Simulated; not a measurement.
`I[SiH2]C1=NC1` and `CC1=NC1` differ in one atom or group.

PBE0-D4/def2-TZVP geometries, multiplicity 1. Each molecule was computed in one conformer, which needn't be the lowest.

Elements past krypton have def2 core potentials.

```tsv
property	`I[SiH2]C1=NC1`
size of the dipole moment (B3LYP/def2-TZVPP) / D	1.68
HOMO energy (PBE/def2-TZVPP) / eV	-6.53
HOMO–LUMO gap (B3LYP/def2-TZVPP) / eV	5.63
HOMO–LUMO gap (PBE/def2-TZVPP) / eV	3.81
size of the dipole moment (PBE/def2-TZVPP) / D	1.59
HOMO–LUMO gap (ωB97M-V/def2-TZVPP) / eV	10.30
```

**Question.** What does the change do to each property? (Estimate.)

**Answer.** Computed: 
```tsv
property	`CC1=NC1`	shift
size of the dipole moment (B3LYP/def2-TZVPP) / D	2.74	1.06
HOMO energy (PBE/def2-TZVPP) / eV	-6.25	0.28
HOMO–LUMO gap (B3LYP/def2-TZVPP) / eV	7.14	1.51
HOMO–LUMO gap (PBE/def2-TZVPP) / eV	5.11	1.30
size of the dipole moment (PBE/def2-TZVPP) / D	2.66	1.07
HOMO–LUMO gap (ωB97M-V/def2-TZVPP) / eV	12.27	1.97
```

With PBE0 the HOMO rises by 0.21 eV and the LUMO rises by 1.79 eV, so the gap widens by about 1.58 eV. PBE moves the HOMO by 0.28 eV and ωB97M-V by 0.10 eV. Dipoles are sizes alone; their direction can turn.

B3LYP here is the variant with VWN-RPA as its local correlation; programs differ in this.

Spin–orbit coupling is left out; it splits and shifts lone-pair levels of the heavy atoms by tenths of an eV.

Positive LUMOs are unbound, so they and the gaps depend on the basis.

Wall times of runs on species here (9 atoms): PBE0-D4/def2-TZVPP single point (2 runs), 2.4 to 3.7 s each on 2 to 4 threads; B97M-V/def2-TZVPP single point, 8.5 s on 2 threads; PBE0-D4/def2-TZVP relaxation (2 runs), 17 to 36 s each on 2 to 4 threads; PBE0-D4/def2-TZVP vibrational analysis, 93 s on 2 threads. The processor was Arm Neoverse V1. The hosts were shared, so the times are rough. The program was a development build.
